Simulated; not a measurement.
A set of 12 reactions (ligand exchange), with CCSD(T)/CBS values in kJ/mol:

```
                                                                        reaction      ΔE
               `C[SiH2][CH2][SbH2]` + `OB(O)S` → `C[SiH2]SB(O)O` + `[CH3][SbH2]`   -65.0
                        `F[Si](F)(F)O[SiH3]` + HCl → `F[Si](F)(Cl)O[SiH3]` + H–F    54.1
        `O=[C]([SiH3])[AlH][OH]` + `NB(O)O` → `NB(O)O[SiH3]` + `O=[CH][AlH][OH]`  -109.8
                          `C[O][Ga]([F])[Cl]` + NH₃ → `C[O][Ga]([NH2])[F]` + HCl    66.9
`F[Si](F)(F)O[SiH3]` + `[OH][GeH2][OH]` → `[OH][GeH2][O][SiH3]` + `O[Si](F)(F)F`     0.1
         `[NH2][Ta]([NH2])([NH2])=[S]` + H–F → `[NH2][Ta]([NH2])([F])=[S]` + NH₃   -83.4
               `F[Si](F)(F)O[SiH3]` + `OC(O)O` → `OC(O)O[SiH3]` + `O[Si](F)(F)F`    19.6
                                   `N[AsH]N[SiH3]` + H₂S → `N[AsH]S` + `N[SiH3]`   -31.0
                       `C#C[SiH](N)[GaH2]` + `PP` → `P[PH][GaH2]` + `C#C[SiH2]N`   -45.3
                                      `OC[SiH2]P` + `CCO` → `CCO[SiH2]P` + CH₃OH  -107.0
                     `C[SiH2][CH2][AlH][F]` + H₂S → `[F][AlH][CH2][SiH2]S` + CH₄  -101.2
                                        `OC[SiH2]P` + CH₃OH → `CO[SiH2]CO` + PH₃   -69.7
```

Isolated molecules relaxed with PBE0-D4/def2-TZVP; ΔE leaves out vibrations. CCSD(T)/CBS adds triple-zeta CCSD(T) − MP2 to the extrapolated MP2 energy (def2 sets, frozen cores). This one scheme is used for every species. Functionals use def2-TZVPP. B3LYP here is the variant with VWN-RPA as its local correlation; programs differ in this. def2 core potentials past Kr. For As, Ga, Ge, Sb, Ta outer-core shells are correlated without core-valence functions, which leaves a few kJ/mol of doubt a bond. Scalar relativity is left out up to krypton. One conformer a species, not always the lowest. Close contacts that the SMILES don't draw, and that count in the energies: S···Al 2.56 Å in `[F][AlH][CH2][SiH2]S`.

(1) Give the mean, mean absolute and largest difference (level minus CCSD(T)/CBS, kJ/mol) for: PBE-D4, PBE0-D4, B3LYP-D4, ωB97M-V, r2SCAN, PBE0, B3LYP, HF/def2-TZVPP, MP2/def2-TZVPP, CCSD/def2-TZVPP, CCSD(T)/def2-TZVPP, HF/def2-QZVPP, SCS-MP2/def2-QZVPP, CCSD/CBS(def2). (Estimate.)

The largest T1 diagnostic in the set is 0.020, for `[NH2][Ta]([NH2])([NH2])=[S]` (customary mark 0.02).

CCSD(T)/CBS is a level of theory with its own doubt, and the functionals carry their triple-zeta basis error, so these figures describe this set and don't rank the functionals.

Answers

(1) Computed: 
```json
{"level": "PBE-D4", "mean": "1.9", "mean absolute": "9.5", "largest": "22.9"}
{"level": "PBE0-D4", "mean": "1.0", "mean absolute": "6.8", "largest": "12.8"}
{"level": "B3LYP-D4", "mean": "0.3", "mean absolute": "4.1", "largest": "13.2"}
{"level": "ωB97M-V", "mean": "-0.5", "mean absolute": "3.2", "largest": "-11.9"}
{"level": "r2SCAN", "mean": "-1.7", "mean absolute": "5.6", "largest": "-17.9"}
{"level": "PBE0", "mean": "1.1", "mean absolute": "6.7", "largest": "12.4"}
{"level": "B3LYP", "mean": "0.6", "mean absolute": "6.7", "largest": "-19.1"}
{"level": "HF/def2-TZVPP", "mean": "-0.9", "mean absolute": "14.3", "largest": "-24.1"}
{"level": "MP2/def2-TZVPP", "mean": "-1.6", "mean absolute": "3.0", "largest": "5.0"}
{"level": "CCSD/def2-TZVPP", "mean": "1.2", "mean absolute": "4.4", "largest": "8.6"}
{"level": "CCSD(T)/def2-TZVPP", "mean": "1.0", "mean absolute": "2.5", "largest": "6.6"}
{"level": "HF/def2-QZVPP", "mean": "-0.8", "mean absolute": "15.0", "largest": "-25.6"}
{"level": "SCS-MP2/def2-QZVPP", "mean": "-1.4", "mean absolute": "3.2", "largest": "-8.7"}
{"level": "CCSD/CBS(def2)", "mean": "0.2", "mean absolute": "2.2", "largest": "-4.3"}
```

Wall-clock times of runs on species here (2 to 14 atoms): PBE-D4/def2-TZVPP single point (39 runs), 0.2 to 4.3 s each on 2 to 4 threads, plus one NVIDIA H100 GPU for one of the runs; B3LYP-D4/def2-TZVPP single point (39 runs), 0.25 to 9 s each on 2 to 4 threads, plus one NVIDIA H100 GPU for one of the runs; wB97M-V/def2-TZVPP single point (39 runs), 0.55 to 21 s each on 2 to 4 threads, plus one NVIDIA H100 GPU for one of the runs; CCSD(T)/def2-QZVPP single point (10 runs), 0.75 to 87 s each on 2 to 4 threads, plus one NVIDIA H100 GPU for one of the runs; PBE0-D4/def2-TZVP relaxation (39 runs), 0.6 s to 2.8 min each on 2 to 4 threads, plus one NVIDIA H100 GPU for 2 of the runs; PBE0-D4/def2-TZVP vibrational analysis (33 runs), 1.2 s to 4.6 min each on 2 to 4 threads. They ran on various AMD EPYC, Arm Neoverse and Intel Xeon processors (where recorded). Some hosts and some GPUs were shared, so the times are rough. The program was a development build.
